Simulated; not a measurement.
Reactions of `[SiH3]N([SiH3])[Si]Br`.

Isolated molecules relaxed with PBE0-D4/def2-TZVP; ΔE leaves out vibrations. CBS: MP2 limit from def2 TZ/QZ plus the TZ coupled-cluster correction, frozen cores. This one scheme is used for every species. Double bonds are as drawn, so ΔE can hold a change between cis and trans. DFT in def2-TZVPP. Elements past krypton have def2 core potentials. For Br, Ga, In, Mg outer-core shells are correlated without core-valence functions, which leaves a few kJ/mol of doubt a bond. Scalar relativity is left out up to krypton. Each species was taken in one conformer, which may not be the lowest.

```
                                                                                       reaction  CCSD(T)/CBS(def2) (kJ/mol)
                        `[SiH3]N([SiH3])[Si]Br` + `N[Si]F` → `F[Si]Br` + `N[Si]N([SiH3])[SiH3]`                          24
                 `[SiH3]N([SiH3])[Si]Br` + `F/C=C/Cl` → `[SiH]N([SiH3])[SiH3]` + `F/C=C(/Cl)Br`                           ?
                `[SiH3]N([SiH3])[Si]Br` + `[NH2][GaH2]` → `N[Si]Br` + `[SiH3][N]([SiH3])[GaH2]`                           ?
`[SiH3]N([SiH3])[Si]Br` + `[SH][In]([SH])[Cl]` → `[SiH3]N([SiH3])[Si]Cl` + `[SH][In]([SH])[Br]`                         -19
            `[SiH3]N([SiH3])[Si]Br` + `[OH][Mg][Br]` → `Br[Si]Br` + `[OH][Mg][N]([SiH3])[SiH3]`                         100
                                   `[SiH3]N([SiH3])[Si]Br` + HBr → `Br[Si]Br` + `[SiH3]N[SiH3]`                         -10
                      `[SiH3]N([SiH3])[Si]Br` + `N[Si]Cl` → `Cl[Si]Br` + `N[Si]N([SiH3])[SiH3]`                           ?
              `[SiH3]N([SiH3])[Si]Br` + `FC(F)(Br)Br` → `F[Si]N([SiH3])[SiH3]` + `FC(Br)(Br)Br`                         -21
                        `[SiH3]N([SiH3])[Si]Br` + `N[Si]O` → `O[Si]Br` + `N[Si]N([SiH3])[SiH3]`                           2
                      `[SiH3]N([SiH3])[Si]Br` + `N/C=C\F` → `N[Si]N([SiH3])[SiH3]` + `F/C=C/Br`                          56
```

(1) Fill in the missing values. (Best estimate.)

Largest T1 diagnostic: 0.014, for `[NH2][GaH2]`.

Results:

(1) The program gave: `[SiH3]N([SiH3])[Si]Br` + `F/C=C/Cl` → `[SiH]N([SiH3])[SiH3]` + `F/C=C(/Cl)Br`: +216.7 kJ/mol; `[SiH3]N([SiH3])[Si]Br` + `[NH2][GaH2]` → `N[Si]Br` + `[SiH3][N]([SiH3])[GaH2]`: -9.6 kJ/mol; `[SiH3]N([SiH3])[Si]Br` + `N[Si]Cl` → `Cl[Si]Br` + `N[Si]N([SiH3])[SiH3]`: +29.7 kJ/mol.

Wall times of runs on species here (2 to 13 atoms): PBE0-D4/def2-TZVPP single point (27 runs), 0.45 to 9.6 s each on 2 to 4 threads, plus one NVIDIA H100 GPU for one of the runs; CCSD(T)/def2-TZVPP single point (27 runs), 0.89 s to 4.9 min each on 2 to 4 threads, plus one NVIDIA H100 GPU for 4 of the runs; PBE0-D4/def2-TZVP relaxation (27 runs), 2.3 to 75 s each on 2 to 4 threads, plus one NVIDIA H100 GPU for 2 of the runs; PBE0-D4/def2-TZVP vibrational analysis (27 runs), 3.5 s to 4.2 min each on 2 to 4 threads, plus one NVIDIA H100 GPU for 2 of the runs. They ran on various AMD EPYC, Arm Neoverse and Intel Xeon processors (where recorded). Some hosts and some GPUs were shared with other jobs. The program was a development build.
